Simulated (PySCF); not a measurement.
Geometry (Å), atoms numbered from 1 in this order:
```xyz
19

C     3.1716   -0.1509    0.4099
C     2.1355   -0.4848   -0.3353
C     1.1546    0.4921   -0.9151
C    -0.1958    0.2319   -0.3216
C    -1.1381   -0.4461   -0.9909
C    -2.4523   -0.7456   -0.4111
O    -3.2991   -1.3815   -1.0082
Si   -2.7204   -0.0504    1.3812
Si   -0.5834    0.8077    1.4545
H     3.3935    0.8768    0.6467
H     3.8493   -0.8882    0.8055
H     1.9286   -1.5232   -0.5599
H     1.1245    0.3667   -2.0021
H     1.4723    1.5101   -0.6818
H    -0.9749   -0.8068   -2.0019
H    -3.0772   -1.1601    2.2666
H    -3.8514    0.8794    1.3568
H     0.4206    0.2203    2.3498
H    -0.3676    2.2615    1.4907
```

Level of theory: structure optimised with GFN2-xTB, σ from GIAO-PBE0/pcSseg-1, in PySCF 2.14 (gas phase, relativity neglected, rapidly exchanging positions averaged, one conformer).

References, each an isolated molecule treated in the same way: $^{13}$C (σref 186.93) and $^{1}$H (σref 31.72) and $^{29}$Si (σref 349.16) vs TMS; H2O for $^{17}$O (σref 336.08).

```
  atoms    nucleus  count  Hirshfeld charge  δ (ppm)
H13/H14    $^{1}$H      2              0.05     3.49
     C4   $^{13}$C      1             -0.05        ?
H18/H19    $^{1}$H      2             -0.07     4.32
     C5   $^{13}$C      1             -0.06    160.3
    Si9  $^{29}$Si      1              0.23    -84.1
    H15    $^{1}$H      1              0.05        ?
H16/H17    $^{1}$H      2             -0.06        ?
    H12    $^{1}$H      1              0.05        ?
    Si8  $^{29}$Si      1              0.23        ?
    H10    $^{1}$H      1              0.05     5.68
     O7   $^{17}$O      1             -0.23    839.4
     C6   $^{13}$C      1              0.06    236.4
     C3   $^{13}$C      1             -0.07     50.8
     C2   $^{13}$C      1             -0.03    144.8
     C1   $^{13}$C      1             -0.10    125.7
    H11    $^{1}$H      1              0.05     5.54
```

Problem. Estimate the values marked ?.

Solution. 
- C4: 182.0 ppm, β carbon of a C=C–C=O unit; conjugation with the carbonyl draws π density from the β position
- H15: 6.89 ppm, hydrogen on an α carbon of a C=C–C=O unit; olefinic region
- H12: 5.80 ppm, hydrogen on an alkene CH; attached to an sp2 carbon and in the plane of the double bond
- H16/H17: 3.86 ppm, hydrogen on a silicon bonded to C, Si, in a 5-membered ring
- Si8: -101.7 ppm, silicon bonded to C, Si, 2 H, in a 5-membered ring

Shifts are as computed. Against solution values, carbons near 30 ppm lie about +3 ppm off and those near 130 ppm about +5 ppm. Of 1211 compounds with measured shifts, 218 miss one by over three times the rms of a fit or turn the order of signals round; such compounds aren't used in these exercises. Unscaled 17O shifts of doubly bonded oxygen tend to come out too high, by tens of ppm or more. Experimental scales use liquid or dissolved standards, which lie at an offset from isolated H2O (liquid H2O: subtract about 36 ppm).

Run time: the PBE0/pcSseg-1 NMR shielding run behind this (19 atoms in its input) took 3.2 min (wall time) on one thread of Intel Xeon at 2.5 GHz, with a peak memory of 1.1 GiB. The host was shared with other jobs, which can slow a run.
